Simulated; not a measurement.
A nudged elastic band was laid between two geometries of BClFH + ClH (6 atoms, charge 0, multiplicity 1).

All numbers below come from RKS B3LYP-D4/cc-pVDZ.

* movable images: 5
* climbing image: yes
* spring: 5.0 eV/Å²
* optimiser: quadratic models (default)
* start path: through a guess of the saddle point
* force threshold: 0.05 eV/Å
* iteration limit: 60
* end points: relaxed

First end point:

```xyz
6
Properties=species:S:1:pos:R:3
B 0.041 0.423 -0.186
H 0.287 0.913 0.878
F 1.006 0.146 -1.051
Cl -1.632 0.125 -0.670
Cl 0.323 -2.372 1.457
H -0.888 -2.135 1.863
```

Last end point:

```xyz
6
Properties=species:S:1:pos:R:3
B -0.011 -0.741 -0.578
H -0.039 0.442 2.198
F 0.926 0.189 -0.472
Cl -1.620 -0.278 -1.103
Cl 0.391 -2.408 -0.200
H -0.511 -0.103 2.444
```

(1) Which bonds break or form, and what moves?

(2) Give the energies along the band, and the barrier.

(3) What is the geometry of the highest image?

(4) What are the harmonic wavenumbers there?

The band took 27 iterations and about 6 core-minutes.

Results:

(1) Bonds broken: B1–H2, Cl5–H6. Bonds formed: B1–Cl5, H2–H6. BClFH + ClH becomes BCl2F + H2.

(2) It converged. The highest image is number 3 of 0 to 6, 1.08 eV above the first end and 1.61 eV above the last; the last end lies 0.54 eV below the first. A vibrational analysis at the climbing image gives one clearly imaginary mode, 941i cm⁻¹: a first-order saddle point. The orbitals stay closed-shell, which can raise the energy where a bond breaks towards radicals; this wasn't checked here.

```csv
image,path coordinate (Å),energy (eV),B1–H2 (Å),Cl5–H6 (Å),B1–Cl5 (Å)
0,0.00,0.00,1.20,1.30,3.25
1,0.91,0.02,1.20,1.30,3.21
2,1.83,0.13,1.20,1.30,2.95
3,2.74,1.08,1.32,1.58,2.13
4,3.49,-0.04,1.94,2.22,1.80
5,4.23,-0.49,2.61,2.88,1.76
6,4.98,-0.54,3.02,3.62,1.76
```

(3) 
```xyz
6
Properties=species:S:1:pos:R:3
B -0.107 -0.246 0.051
H -0.095 0.274 1.267
F 1.044 -0.009 -0.585
Cl -1.673 0.055 -0.726
Cl -0.010 -2.218 0.845
H -0.022 -0.755 1.437
```

(4) 941i, 193, 274, 385, 681, 716, 812, 1047, 1269, 1355, 1665, 2146 cm⁻¹.

The run took 6 min on 1 thread of Arm Neoverse V2, on a shared host, peak memory 0.14 GiB.
